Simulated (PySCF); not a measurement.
PySCF input (TPSSh/def2-TZVPD):

```python
from pyscf import gto, scf, dft

mol = gto.M(
    atom='''
    K    -0.00000000   -0.00000000   -1.27568738
    Cl    0.00000000    0.00000000    1.42576825
    ''',
    basis='def2-tzvpd',
    charge=0,
    spin=0,
    verbose=4,
)

mf = dft.RKS(mol, xc='tpssh').density_fit(auxbasis='def2-universal-jkfit')
mf.grids.level = 3
mf.conv_tol = 1e-9
mf.max_cycle = 100
mf.max_memory = 1500
mf.kernel()
if not mf.converged:
    mf = mf.newton()
    mf.kernel(mf.make_rdm1())
mf.analyze()
```

Output:

```
PySCF version 2.14.0

[INPUT] verbose = 4
[INPUT] num. atoms = 2
[INPUT] num. electrons = 36
[INPUT] charge = 0
[INPUT] spin (= nelec alpha-beta = 2S) = 0
[INPUT] symmetry False subgroup None
[INPUT] Mole.unit = angstrom
[INPUT] Symbol           X                Y                Z      unit          X                Y                Z       unit  Magmom
[INPUT]  1 K      0.000000000000   0.000000000000  -1.275687380000 AA    0.000000000000   0.000000000000  -2.410699768764 Bohr   0.0
[INPUT]  2 Cl     0.000000000000   0.000000000000   1.425768250000 AA    0.000000000000   0.000000000000   2.694311509600 Bohr   0.0

nuclear repulsion = 63.2711628608759
number of shells = 30
number of NR pGTOs = 140
number of NR cGTOs = 82
basis = def2-tzvpd
ecp = {}

******** <class 'pyscf.df.df_jk.DFRKS'> ********
method = DFRKS
initial guess = minao
damping factor = 0
level_shift factor = 0
DIIS = <class 'pyscf.scf.diis.CDIIS'>
diis_start_cycle = 1
diis_space = 8
diis_damp = 0
SCF conv_tol = 1e-09
SCF conv_tol_grad = None
SCF max_cycles = 100
direct_scf = False
XC library pyscf.dft.libxc version 7.1.2
    S. Lehtola, C. Steigemann, M. J. T. Oliveira, and M. A. L. Marques,  SoftwareX 7, 1–5 (2018)
XC functionals = tpssh
    V. N. Staroverov, G. E. Scuseria, J. Tao, and J. P. Perdew,  J. Chem. Phys. 119, 12129 (2003)
radial grids:
    Treutler-Ahlrichs [JCP 102, 346 (1995); DOI:10.1063/1.469408] (M4) radial grids

becke partition: Becke, JCP 88, 2547 (1988); DOI:10.1063/1.454033
pruning grids: <function nwchem_prune>
grids dens level: 3
symmetrized grids: False
atomic radii adjust function: <function treutler_atomic_radii_adjust>
small_rho_cutoff = 0
Set gradient conv threshold to 3.16228e-05
Initial guess from minao.
tot grids = 38920
******** <class 'pyscf.df.df.DF'> ********
auxbasis = def2-universal-jkfit
init E= -1060.07835984159
  HOMO = -0.369231552975214  LUMO = -0.073202678506032  gap/eV = 8.05536
cycle= 1 E= -1060.18474879253  delta_E= -0.106  |g|= 0.402  |ddm|= 0.995
  HOMO = -0.0817222471874552  LUMO = -0.0537931023159004  gap/eV = 0.75999
cycle= 2 E= -1060.02400490136  delta_E= 0.161  |g|= 0.818  |ddm|= 1.56
  HOMO = -0.201445009080166  LUMO = -0.0556443215384341  gap/eV = 3.96744
cycle= 3 E= -1060.24433559787  delta_E= -0.22  |g|= 0.0303  |ddm|= 1.13
  HOMO = -0.194398820596503  LUMO = -0.057727157694373  gap/eV = 3.71903
cycle= 4 E= -1060.24446036816  delta_E= -0.000125  |g|= 0.0232  |ddm|= 0.0538
  HOMO = -0.194814890949909  LUMO = -0.0569467305437747  gap/eV = 3.75158
cycle= 5 E= -1060.24461217813  delta_E= -0.000152  |g|= 0.00383  |ddm|= 0.0183
  HOMO = -0.19572761787993  LUMO = -0.056770606051483  gap/eV = 3.78121
cycle= 6 E= -1060.24461594705  delta_E= -3.77e-06  |g|= 0.000691  |ddm|= 0.00504
  HOMO = -0.19575951315434  LUMO = -0.0567635994120863  gap/eV = 3.78227
cycle= 7 E= -1060.24461604848  delta_E= -1.01e-07  |g|= 0.000104  |ddm|= 0.00052
  HOMO = -0.195765332790983  LUMO = -0.0567443606333633  gap/eV = 3.78295
cycle= 8 E= -1060.24461605106  delta_E= -2.59e-09  |g|= 5e-06  |ddm|= 0.00011
  HOMO = -0.195765124291841  LUMO = -0.056741680307443  gap/eV = 3.78302
cycle= 9 E= -1060.24461605107  delta_E= -1.07e-11  |g|= 7.06e-07  |ddm|= 8.22e-06
  HOMO = -0.195764658499904  LUMO = -0.0567412983448072  gap/eV = 3.78302
Extra cycle  E= -1060.24461605107  delta_E= -1.36e-12  |g|= 8.69e-07  |ddm|= 1.95e-06
converged SCF energy = -1060.24461605107
**** SCF Summaries ****
Total Energy =                       -1060.244616051074445
Nuclear Repulsion Energy =              63.271162860875876
One-electron Energy =                -1588.463622246853220
Two-electron Energy =                  464.947843334902927
Two-electron Coulomb Energy =          526.791214583340320
DFT Exchange-Correlation Energy =      -61.843371248437421
HOMO-LUMO gap [eV] =                     3.783018318977827
**** MO energy ****
MO #1   energy= -129.632495357437  occ= 2
MO #2   energy= -101.233749373988  occ= 2
MO #3   energy= -13.1218411451822  occ= 2
MO #4   energy= -10.4472229150724  occ= 2
MO #5   energy= -10.4472229150724  occ= 2
MO #6   energy= -10.4466414383423  occ= 2
MO #7   energy= -9.23554681254659  occ= 2
MO #8   energy= -6.97755778581653  occ= 2
MO #9   energy= -6.97729593563164  occ= 2
MO #10  energy= -6.9772959356316   occ= 2
MO #11  energy= -1.36274759088391  occ= 2
MO #12  energy= -0.73731827360895  occ= 2
MO #13  energy= -0.737318273608948 occ= 2
MO #14  energy= -0.73624450596185  occ= 2
MO #15  energy= -0.640218051297524 occ= 2
MO #16  energy= -0.204537383410951 occ= 2
MO #17  energy= -0.195764658499927 occ= 2
MO #18  energy= -0.195764658499904 occ= 2
MO #19  energy= -0.0567412983448072 occ= 0
MO #20  energy= -0.00453270581558199 occ= 0
MO #21  energy= -0.00453270581557659 occ= 0
MO #22  energy= 0.00716071412778238 occ= 0
MO #23  energy= 0.0318900412558483 occ= 0
MO #24  energy= 0.0570534530358522 occ= 0
MO #25  energy= 0.0570534530358884 occ= 0
MO #26  energy= 0.0634076934245107 occ= 0
MO #27  energy= 0.0667853807313556 occ= 0
MO #28  energy= 0.0667858582202015 occ= 0
MO #29  energy= 0.0913297644598407 occ= 0
MO #30  energy= 0.0913297644598879 occ= 0
MO #31  energy= 0.0913318662058278 occ= 0
MO #32  energy= 0.115467652974411  occ= 0
MO #33  energy= 0.115467652974431  occ= 0
MO #34  energy= 0.158807780992046  occ= 0
MO #35  energy= 0.239227998580108  occ= 0
MO #36  energy= 0.239228329949032  occ= 0
MO #37  energy= 0.246538389265297  occ= 0
MO #38  energy= 0.246538389265326  occ= 0
MO #39  energy= 0.249176546462835  occ= 0
MO #40  energy= 0.256498334718094  occ= 0
MO #41  energy= 0.256498634905165  occ= 0
MO #42  energy= 0.271748192935456  occ= 0
MO #43  energy= 0.316184435907332  occ= 0
MO #44  energy= 0.325175383202315  occ= 0
MO #45  energy= 0.325175383202344  occ= 0
MO #46  energy= 0.554777034665945  occ= 0
MO #47  energy= 0.554777034665964  occ= 0
MO #48  energy= 0.575089737213743  occ= 0
MO #49  energy= 0.655262314856319  occ= 0
MO #50  energy= 0.655262314856342  occ= 0
MO #51  energy= 0.668592767953079  occ= 0
MO #52  energy= 0.686636448850023  occ= 0
MO #53  energy= 0.686637842372633  occ= 0
MO #54  energy= 0.725311263743602  occ= 0
MO #55  energy= 0.725311263743632  occ= 0
MO #56  energy= 0.82193525841506   occ= 0
MO #57  energy= 1.05900882675101   occ= 0
MO #58  energy= 1.09888226551462   occ= 0
MO #59  energy= 1.10029174444363   occ= 0
MO #60  energy= 1.10029265015727   occ= 0
MO #61  energy= 1.13354662546536   occ= 0
MO #62  energy= 1.1335466254654    occ= 0
MO #63  energy= 1.24103632721308   occ= 0
MO #64  energy= 2.02023152266777   occ= 0
MO #65  energy= 2.02038031342408   occ= 0
MO #66  energy= 2.06189943336203   occ= 0
MO #67  energy= 2.06189943336207   occ= 0
MO #68  energy= 2.09153047513295   occ= 0
MO #69  energy= 2.20841925166553   occ= 0
MO #70  energy= 2.20843105354593   occ= 0
MO #71  energy= 2.21242735944866   occ= 0
MO #72  energy= 2.21242735944867   occ= 0
MO #73  energy= 2.22952388528171   occ= 0
MO #74  energy= 2.22952388528174   occ= 0
MO #75  energy= 2.31177694044454   occ= 0
MO #76  energy= 2.42937635047846   occ= 0
MO #77  energy= 2.42937635047846   occ= 0
MO #78  energy= 2.55059353658943   occ= 0
MO #79  energy= 10.8699245786356   occ= 0
MO #80  energy= 10.8699245786356   occ= 0
MO #81  energy= 10.9625046905532   occ= 0
MO #82  energy= 24.9028099792266   occ= 0
 ** Mulliken pop on meta-lowdin orthogonal AOs  **
 ** Mulliken pop  **
pop of  0 K 1s            2.00000
pop of  0 K 2s            1.99985
pop of  0 K 3s            1.99924
pop of  0 K 4s            0.07849
pop of  0 K 5s            0.00310
pop of  0 K 6s            0.00054
pop of  0 K 2px           1.99996
pop of  0 K 2py           1.99996
pop of  0 K 2pz           1.99996
pop of  0 K 3px           1.99954
pop of  0 K 3py           1.99954
pop of  0 K 3pz           1.99874
pop of  0 K 4px           0.00155
pop of  0 K 4py           0.00155
pop of  0 K 4pz           0.00015
pop of  0 K 5px           0.00030
pop of  0 K 5py           0.00030
pop of  0 K 5pz           0.00052
pop of  0 K 6px           0.00032
pop of  0 K 6py           0.00032
pop of  0 K 6pz           0.00003
pop of  0 K 3dxy          0.00000
pop of  0 K 3dyz          0.00355
pop of  0 K 3dz^2         0.00986
pop of  0 K 3dxz          0.00355
pop of  0 K 3dx2-y2       0.00000
pop of  0 K 4dxy          0.00000
pop of  0 K 4dyz          0.00098
pop of  0 K 4dz^2         0.00170
pop of  0 K 4dxz          0.00098
pop of  0 K 4dx2-y2       0.00000
pop of  0 K 5dxy          0.00000
pop of  0 K 5dyz          0.00237
pop of  0 K 5dz^2         0.00164
pop of  0 K 5dxz          0.00237
pop of  0 K 5dx2-y2       0.00000
pop of  1 Cl 1s           1.99999
pop of  1 Cl 2s           1.99977
pop of  1 Cl 3s           1.96293
pop of  1 Cl 4s           0.00119
pop of  1 Cl 5s           0.00026
pop of  1 Cl 6s           0.00016
pop of  1 Cl 2px          1.99993
pop of  1 Cl 2py          1.99993
pop of  1 Cl 2pz          1.99992
pop of  1 Cl 3px          1.97685
pop of  1 Cl 3py          1.97685
pop of  1 Cl 3pz          1.93404
pop of  1 Cl 4px          0.01097
pop of  1 Cl 4py          0.01097
pop of  1 Cl 4pz          0.00496
pop of  1 Cl 5px          0.00059
pop of  1 Cl 5py          0.00059
pop of  1 Cl 5pz          0.00016
pop of  1 Cl 6px          0.00001
pop of  1 Cl 6py          0.00001
pop of  1 Cl 6pz          0.00039
pop of  1 Cl 7px          0.00001
pop of  1 Cl 7py          0.00001
pop of  1 Cl 7pz          0.00007
pop of  1 Cl 3dxy         0.00000
pop of  1 Cl 3dyz         0.00150
pop of  1 Cl 3dz^2        0.00179
pop of  1 Cl 3dxz         0.00150
pop of  1 Cl 3dx2-y2      0.00000
pop of  1 Cl 4dxy         0.00000
pop of  1 Cl 4dyz         0.00107
pop of  1 Cl 4dz^2        0.00051
pop of  1 Cl 4dxz         0.00107
pop of  1 Cl 4dx2-y2      0.00000
pop of  1 Cl 5dxy         0.00000
pop of  1 Cl 5dyz         0.00050
pop of  1 Cl 5dz^2        0.00001
pop of  1 Cl 5dxz         0.00050
pop of  1 Cl 5dx2-y2      0.00000
pop of  1 Cl 4f-3         0.00000
pop of  1 Cl 4f-2         0.00000
pop of  1 Cl 4f-1         0.00002
pop of  1 Cl 4f+0         0.00003
pop of  1 Cl 4f+1         0.00002
pop of  1 Cl 4f+2         0.00000
pop of  1 Cl 4f+3         0.00000
 ** Mulliken atomic charges  **
charge of    0K =      0.88906
charge of    1Cl =     -0.88906
Dipole moment(X, Y, Z, Debye): -0.00000, -0.00000, -10.32066
```
